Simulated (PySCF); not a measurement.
Polarisability and C₆ of Ra (radium, neutral)

[Rn] 6d1 7s1, high-spin 3D determinant (an excited configuration). Calculation: PySCF 2.14, in aug-cc-pVTZ-X2C; the spin-free X2C one-electron Hamiltonian (Gaussian nucleus). Coupled (time-dependent) response in atomic units; α is the mean over directions.

```
 method  mean α (bohr³)         α xx, yy, zz  C₆ (like pair)   S(−4)
r2SCAN0           448.3  563.2, 563.2, 218.7            6492  973300
```

S(−4) is the Cauchy moment in α(ω) = α(0) + S(−4) ω² + …

Spin-orbit coupling is absent.

α(iu) at r2SCAN0:

```csv
u (hartree),α(iu) (bohr³)
0,448.3
0.0500,192.3
0.100,115.7
0.200,54.31
0.300,33.34
0.500,18.32
0.750,11.31
1.00,7.827
1.50,4.451
2.00,2.906
3.00,1.549
5.00,0.6629
```

The components differ because the open shell of this determinant is not spherical; for a pure term their mean is the scalar polarisability.

Spin-orbit coupling, absent here, splits the open shell strongly.
